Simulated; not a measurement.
A geometry optimisation was started from the structure below. [C3H11OSi]+ (intended: SMILES C[Si](C)(C)[OH2+]), flat 2D drawing taken as the geometry.

```xyz
16

C     -1.9337     0.1331     0.0000
Si    -0.0001     0.1331     0.0000
C      1.9336     0.1331     0.0000
C     -0.0001    -1.8006     0.0000
O     -0.0001     2.0668     0.0000
H     -3.0210     0.1331     0.0000
H     -2.0664     1.2129     0.0000
H     -2.0664    -0.9471     0.0000
H      3.0222     0.1331     0.0000
H      2.0661     1.2117     0.0000
H      2.0663    -0.9472     0.0000
H     -0.0001    -2.8885     0.0000
H      1.0788    -1.9331     0.0000
H     -1.0814    -1.9334     0.0000
H      0.7704     2.6474     0.0000
H     -0.7682     2.6457     0.0000
```
Charge +1, spin multiplicity 1.

Q: Where does a relaxation with B3LYP (VWN5)/def2-TZVP, restricted as run take it?

A: After 36 energy evaluations the energy has fallen by 1541.4 kJ/mol and the intended bonds are there. The end point (Cs): minimum.

Final geometry:
```xyz
16

C     -1.5767     0.2272    -0.9865
Si     0.0003    -0.0732    -0.0728
C      1.5771     0.2259    -0.9873
C      0.0002    -1.4985     1.1033
O      0.0002     1.4496     1.0647
H     -2.4511     0.2152    -0.3313
H     -1.5606     1.1671    -1.5414
H     -1.7186    -0.5791    -1.7131
H      2.4516     0.2142    -0.3322
H      1.5611     1.1654    -1.5427
H      1.7186    -0.5810    -1.7133
H      0.0003    -2.4303     0.5285
H      0.8880    -1.5133     1.7391
H     -0.8876    -1.5133     1.7390
H      0.7946     1.7588     1.5280
H     -0.7975     1.7653     1.5178
```

The run left the plane of its flat start without a push: numerical noise or an electronic solution of lower symmetry broke it. Bonds are judged by distance (1.2 times the sum of covalent radii, 1.32 for bridging hydrogen, 1.5 where pieces are held stiffly; atoms across a flat four-ring of two O, N, S or halogen bridges, and doubly bridged s-block atoms, are not joined).
